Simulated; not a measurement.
The numbers below are computed, except where a source is named.
Cl3+, configuration [Ne] 3s2 3p2. Level of theory: Dirac Kohn-Sham, PBE, spin-unpolarised, spherical densities, finite nucleus; open shells fill j = l - 1/2 first; Fermi nuclear charge, rms radius 3.3654 fm (a radial shooting solver on a logarithmic mesh with Libxc functionals).

X-ray form factor f0, the Fourier transform of the density (f0(0) = 14):

sin(theta)/lambda (1/angstrom)  f0 (electrons)
0.05                                    13.792
0.1                                     13.213
0.15                                    12.378
0.2                                     11.429
0.25                                    10.490
0.3                                      9.639
0.4                                      8.300
0.5                                      7.346
0.6                                      6.579
0.8                                      5.206
1                                        3.996
1.25                                     2.867
1.5                                      2.160
2                                        1.504

Time and hardware: the run behind this took 0.07 s of wall time on one thread (processor not recorded).
